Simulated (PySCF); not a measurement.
**Ionisation energy of Pu⁵⁷⁺ by level of theory**

Pu⁵⁷⁺ [Kr] 4d1 [4d3/2^1, M_J = 3/2] → Pu⁵⁸⁺ [Kr], as a difference of total energies. Calculation: PySCF 2.14, in an even-tempered Gaussian basis (16 s from 9.6 bohr⁻², ratio 2.8; 14 p from 12 bohr⁻², ratio 2.8; 9 d from 12 bohr⁻², ratio 2.8; 3 f from 44 bohr⁻², ratio 3); the two-component X2C-1e Hamiltonian. Correlated levels: [Ar] 3d10 frozen; the 90 highest virtual spinors dropped. "Screened" scales the spin-orbit matrix elements by Boettger's factors to mimic the two-electron term; Breit and QED terms are absent.

```tsv
method	ionisation energy (eV)
GHF (spin-free)	3486.0
GMP2 (spin-free)	3485.8
GHF (screened spin-orbit)	3526.6
GMP2 (screened spin-orbit)	3526.5
```

Breit and QED terms and the two-electron picture change are absent.

The spin-free rows lack the spin-orbit shift.

For comparison: 3527 ± 6 eV (theoretical estimate listed by NIST; NIST Atomic Spectra Database, ionization energies).
